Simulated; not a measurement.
The gradient vanishes at this geometry of Al(OH)3.

```xyz
7

Al     0.0000     0.0000     0.0000
O     -0.8564     0.0000     1.4666
H     -1.8160     0.0000     1.4924
O     -0.8420     0.0000    -1.4749
H     -0.3847     0.0000    -2.3190
O      1.6983     0.0000     0.0084
H      2.2007     0.0000     0.8264
```
Charge 0, spin multiplicity 1.

Q: Is this stationary point a minimum or a saddle point for frozen-core MP2/def2-TZVP, restricted? Give the evidence from the Hessian.

A: Minimum. Modes (cm⁻¹): 224, 224, 289, 322, 356, 356, 632, 647, 647, 708, 939, 939 (the lowest ones).
